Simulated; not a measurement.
Reactions of CH7AlSn, SMILES `[CH3][SnH2][AlH2]`.

Program: an electronic-structure code. Geometries: PBE0-D4/def2-TZVP. ΔE: electronic, gas phase. CCSD(T)/CBS adds triple-zeta CCSD(T) − MP2 to the extrapolated MP2 energy (def2 sets, frozen cores). This one scheme is used for every species. Functionals use def2-TZVPP. def2 core potentials past Kr. For Br, Ga, Sn outer-core shells are correlated without core-valence functions, which leaves a few kJ/mol of doubt a bond. Scalar relativity is left out up to krypton. One conformer a species, not always the lowest.

```csv
reaction,CCSD(T)/CBS(def2) (eV)
`[CH3][SnH2][AlH2]` + CH₃SH → `C[S][AlH2]` + `[CH3][SnH3]`,-0.76
`[CH3][SnH2][AlH2]` + `C=C(O)SCF` → `C=[C](O)[SnH2][AlH2]` + `CSCF`,-0.04
`[CH3][SnH2][AlH2]` + `O[SiH2]O` → `O[SiH2][O][AlH2]` + `[CH3][SnH3]`,-1.25
`[CH3][SnH2][AlH2]` + `C#C[SiH2][GaH2]` → `[CH3][SnH2][GaH2]` + `C#C[SiH2][AlH2]`,?
`[CH3][SnH2][AlH2]` + `O[SiH](O)Br` → `O[SiH](Br)[O][AlH2]` + `[CH3][SnH3]`,-1.30
`[CH3][SnH2][AlH2]` + `[CH3][AlH2]` → `[CH3][SnH2][CH2][AlH2]` + `[AlH3]`,0.40
`[CH3][SnH2][AlH2]` + `[OH][SnH3]` → `[OH][SnH2][AlH2]` + `[CH3][SnH3]`,0.00
`[CH3][SnH2][AlH2]` + CH₃SH → `C[S][SnH2][CH3]` + `[AlH3]`,?
`[CH3][SnH2][AlH2]` + `N[SiH2]F` → `F[SiH2][NH][AlH2]` + `[CH3][SnH3]`,-0.67
`[CH3][SnH2][AlH2]` + `OBF` → `[OH][SnH2][AlH2]` + `CBF`,?
```

(1) Fill in the missing values. (Best estimate.)

Largest T1 diagnostic: 0.015, for `C=[C](O)[SnH2][AlH2]`.

## Answers

(1) The program gave: `[CH3][SnH2][AlH2]` + `C#C[SiH2][GaH2]` → `[CH3][SnH2][GaH2]` + `C#C[SiH2][AlH2]`: 0.00 eV; `[CH3][SnH2][AlH2]` + CH₃SH → `C[S][SnH2][CH3]` + `[AlH3]`: -0.20 eV; `[CH3][SnH2][AlH2]` + `OBF` → `[OH][SnH2][AlH2]` + `CBF`: +1.12 eV.

Wall-clock times of runs on species here (4 to 13 atoms): PBE0-D4/def2-TZVPP single point (24 runs), 0.35 to 6.5 s each on 2 to 4 threads, plus one NVIDIA H100 GPU for one of the runs; PBE0-D4/def2-TZVP vibrational analysis (20 runs), 6 s to 4.2 min each on 2 to 4 threads. They ran on various AMD EPYC, Arm Neoverse and Intel Xeon processors (where recorded). Some hosts and some GPUs were shared with other jobs. The program was a development build.
